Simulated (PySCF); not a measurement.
# Successive ionisation energies of protactinium

Calculated with PySCF 2.14, two-component X2C-1e (Gaussian nucleus, no Breit or QED terms), each ion in its own even-tempered basis; GMP2 freezes the deep shells of the larger ions and drops the highest virtual spinors; eV.

```json
{"ion": "Pa⁴⁵⁺", "configuration": "[Kr] 4d10", "GHF (spin-free)": "2503.9", "GHF (screened spin-orbit)": "2481.8", "GMP2 (screened spin-orbit)": "2482.2", "NIST": "2483 ± 4", "kind": "theoretical"}
{"ion": "Pa⁴⁶⁺", "configuration": "[Kr] 4d9", "GHF (spin-free)": "2570.1", "GHF (screened spin-orbit)": "2549.0", "GMP2 (screened spin-orbit)": "2549.5", "NIST": "2550 ± 4", "kind": "theoretical"}
{"ion": "Pa⁴⁷⁺", "configuration": "[Kr] 4d8", "GHF (spin-free)": "2640.9", "GHF (screened spin-orbit)": "2619.8", "GMP2 (screened spin-orbit)": "2620.2", "NIST": "2620 ± 4", "kind": "theoretical"}
{"ion": "Pa⁴⁸⁺", "configuration": "[Kr] 4d7", "GHF (spin-free)": "2712.4", "GHF (screened spin-orbit)": "2695.2", "GMP2 (screened spin-orbit)": "2695.0", "NIST": "2696 ± 4", "kind": "theoretical"}
{"ion": "Pa⁴⁹⁺", "configuration": "[Kr] 4d6", "GHF (spin-free)": "2780.2", "GHF (screened spin-orbit)": "2767.0", "GMP2 (screened spin-orbit)": "2766.7", "NIST": "2766 ± 4", "kind": "theoretical"}
{"ion": "Pa⁵⁰⁺", "configuration": "[Kr] 4d5", "GHF (spin-free)": "2873.1", "GHF (screened spin-orbit)": "2836.9", "GMP2 (screened spin-orbit)": "2836.7", "NIST": "2837 ± 4", "kind": "theoretical"}
{"ion": "Pa⁵¹⁺", "configuration": "[Kr] 4d4", "GHF (spin-free)": "2941.9", "GHF (screened spin-orbit)": "2969.7", "GMP2 (screened spin-orbit)": "2970.2", "NIST": "2968 ± 4", "kind": "theoretical"}
{"ion": "Pa⁵²⁺", "configuration": "[Kr] 4d3", "GHF (spin-free)": "3015.0", "GHF (screened spin-orbit)": "3041.7", "GMP2 (screened spin-orbit)": "3042.1", "NIST": "3040 ± 4", "kind": "theoretical"}
{"ion": "Pa⁵³⁺", "configuration": "[Kr] 4d2", "GHF (spin-free)": "3089.2", "GHF (screened spin-orbit)": "3120.5", "GMP2 (screened spin-orbit)": "3120.5", "NIST": "3119 ± 5", "kind": "theoretical"}
{"ion": "Pa⁵⁴⁺", "configuration": "[Kr] 4d1", "GHF (spin-free)": "3159.1", "GHF (screened spin-orbit)": "3193.4", "GMP2 (screened spin-orbit)": "3193.4", "NIST": "3193 ± 5", "kind": "theoretical"}
{"ion": "Pa⁵⁵⁺", "configuration": "[Kr]", "GHF (spin-free)": "3559.3", "GHF (screened spin-orbit)": "3481.1", "GMP2 (screened spin-orbit)": "3482.5", "NIST": "3488 ± 5", "kind": "theoretical"}
{"ion": "Pa⁵⁶⁺", "configuration": "[Ar] 3d10 4s2 4p5", "GHF (spin-free)": "3627.2", "GHF (screened spin-orbit)": "3550.7", "GMP2 (screened spin-orbit)": "3552.1", "NIST": "3558 ± 5", "kind": "theoretical"}
```
